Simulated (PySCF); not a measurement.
**Vertical excitation energies**

W(SMe2)(CO)5, C7H6O5SW (singlet state).
SMILES: `C[S](C)->[W](<-[C-]#[O+])(<-[C-]#[O+])(<-[C-]#[O+])(<-[C-]#[O+])<-[C-]#[O+]`

Theory: TDDFT CAM-B3LYP/def2-SVPD, vertical, gas phase, core orbitals frozen in the response, def2 core potentials past Kr (PySCF 2.14.0, density-fitted response routines). Isolated species at its PBE0-D3(BJ)/def2-SVP geometry, gas phase. Spin–orbit coupling is left out.

Question: List the vertical singlet excitations with oscillator strengths and describe the spectrum.

Answer: 

```tsv
state	λ (nm)	E (eV)	f	|μ| (D)	main configurations (H = HOMO, L = LUMO)
S1	392.3	3.16	0.011	0.97	H→L (86%), H-2→L+1/L+2 (12%)
S2	384.3	3.23	0.0002	0.13	H-2→L (85%)
S3	377.8	3.28	0.0098	0.89	H-1→L (78%), H-2→L+1/L+2 (≥17%)
S4	363.1	3.41	0.0000	0.02	H→L+1/L+2 (≥77%), H-1→L+1/L+2 (≥15%)
S5	347.6	3.57	0.0000	0.05	H-1→L+1/L+2 (≥80%), H→L+1/L+2 (≥11%)
S6	334.7	3.70	0.0031	0.47	H→L+1/L+2 (≥91%)
S7	321.9	3.85	0.011	0.89	H-1→L+1/L+2 (≥89%)
S8	312.5	3.97	0.0020	0.36	H→L+3 (62%), H-2→L+1/L+2 (≥32%)
S9	304.9	4.07	0.0050	0.57	H-1→L+3 (63%), H-2→L+1/L+2 (≥30%)
S10	294.7	4.21	0.0000	0.05	H-2→L+3 (99%)
```

Triplets (Tamm–Dancoff): T1 2.74 eV, H→L (92%); T2 2.83 eV, H-1→L (92%); T3 3.10 eV, H-2→L (87%), H→L+1/L+2 (≥8%); T4 3.31 eV, H→L+1/L+2 (≥87%).

The lowest singlet lies at 3.16 eV (392 nm, visible) and is weak; its leading configuration is HOMO→LUMO (86%). The largest oscillator strength of a single state is 0.011. For S1 the Löwdin share of tungsten is 48% in HOMO and at most 10% in LUMO. The listed states span 1.05 eV. Weighted by f, the mean energy of these states is 3.56 eV. 2 computed singlets (S1 to S2) lie in the visible range (380 to 750 nm), the largest f among them at 392 nm, f = 0.011; light of that wavelength is violet, and its complementary colour is yellow-green; a Tamm–Dancoff triplet lies at 453 nm, without intensity as long as spin–orbit coupling is left out. Orbitals of the list HOMO-3 to LUMO+2 that lie within 0.01 eV of each other are written together with a slash and their weights summed (≥ marks a lower bound); for degenerate orbitals outside that list single weights are arbitrary. Singlets were solved by full linear response, triplets in the Tamm–Dancoff approximation.

The TDDFT CAM-B3LYP/def2-SVPD run behind this (20 atoms in its input) took 1.7 min of wall time on 2 threads of AMD EPYC 9R45, with a peak memory of 3.3 GiB. The host was shared with other jobs, which can slow a run.
